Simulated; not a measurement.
Results of a calculation; reference values are marked as such.
Species: the terbium ion Tb+. Configuration: [Xe] 4f9 6s1.

Code: a radial shooting solver on a logarithmic mesh with Libxc functionals. Model: Dirac Kohn-Sham, LDA (Slater exchange, Perdew-Wang correlation), spin-unpolarised, spherical densities, finite nucleus; open shells are shared between the two j in proportion to 2j + 1; Fermi nuclear charge, rms radius 5.06 fm.

Energy parts (eV):
| part | energy |
|---|---|
| total | -318644.56 |
| kinetic | 348342.27 |
| electron-nucleus | -784163.82 |
| Hartree | 123959.70 |
| exchange-correlation | -6782.70 |

Orbitals (lengths in bohr, moments of r in powers of bohr; <r^-3> diverges for s and p1/2):
| orbital | occ. | eigenvalue (eV) | <r^-3> | <r^4> | <r^2> | small-component weight |
|---|---|---|---|---|---|---|
| 1s1/2 | 2 | -51753.67 | - | 1.066e-06 | 0.0006326 | 5.87e-02 |
| 2s1/2 | 2 | -8581.492 | - | 0.0001679 | 0.009842 | 1.30e-02 |
| 2p1/2 | 2 | -8159.323 | - | 0.0001035 | 0.007129 | 1.31e-02 |
| 2p3/2 | 4 | -7413.626 | 10440 | 0.0001371 | 0.008359 | 1.21e-02 |
| 3s1/2 | 2 | -1907.727 | - | 0.006495 | 0.06553 | 4.13e-03 |
| 3p1/2 | 2 | -1723.540 | - | 0.005877 | 0.06089 | 4.08e-03 |
| 3p3/2 | 4 | -1569.665 | 2227 | 0.007254 | 0.06791 | 3.80e-03 |
| 3d3/2 | 4 | -1250.851 | 375.8 | 0.005206 | 0.05399 | 3.69e-03 |
| 3d5/2 | 6 | -1217.243 | 332.7 | 0.005556 | 0.05595 | 3.61e-03 |
| 4s1/2 | 2 | -382.4038 | - | 0.1604 | 0.3317 | 1.32e-03 |
| 4p1/2 | 2 | -310.2331 | - | 0.1819 | 0.3482 | 1.24e-03 |
| 4p3/2 | 4 | -275.7965 | 498.7 | 0.2253 | 0.3875 | 1.14e-03 |
| 4d3/2 | 4 | -156.6625 | 71.42 | 0.3224 | 0.4437 | 9.72e-04 |
| 4d5/2 | 6 | -150.4435 | 62.25 | 0.3457 | 0.4594 | 9.45e-04 |
| 5s1/2 | 2 | -54.0283 | - | 5.894 | 1.983 | 2.72e-04 |
| 5p1/2 | 2 | -34.5584 | - | 10.32 | 2.558 | 2.13e-04 |
| 5p3/2 | 4 | -30.1210 | 62.96 | 13.65 | 2.934 | 1.86e-04 |
| 4f5/2 | 3.85714 | -10.1054 | 8.466 | 4.176 | 1.092 | 5.38e-04 |
| 4f7/2 | 5.14286 | -9.3170 | 8.102 | 4.816 | 1.152 | 5.25e-04 |
| 6s1/2 | 1 | -9.0016 | - | 361.3 | 15.53 | 3.55e-05 |

The highest occupied level is 6s1/2 at -9.002 eV. Summed over all electrons, <r^2> = 55.07 bohr^2, which gives a Langevin (diamagnetic) susceptibility term of -43.6 x 10^-6 cm^3/mol. The electron density at the nucleus is 6.839e+05 e/bohr^3. For comparison, the ionisation energy in NIST's Atomic Spectra Database is 11.51 eV (semi-empirical). In exact Kohn-Sham theory the highest level is minus the ionisation energy, but local and semilocal functionals leave it too shallow, through self-interaction and a potential that decays too fast; potentials with the right tail come closer. The density falls to 0.001 e/bohr^3 at r = 4.44 bohr.

Beside tabulated values, note that spin-unpolarised runs miss the spin-polarisation part of the exchange energy of open shells.

Cost: the run behind this needed 0.15 s of wall time on one thread (processor not recorded).
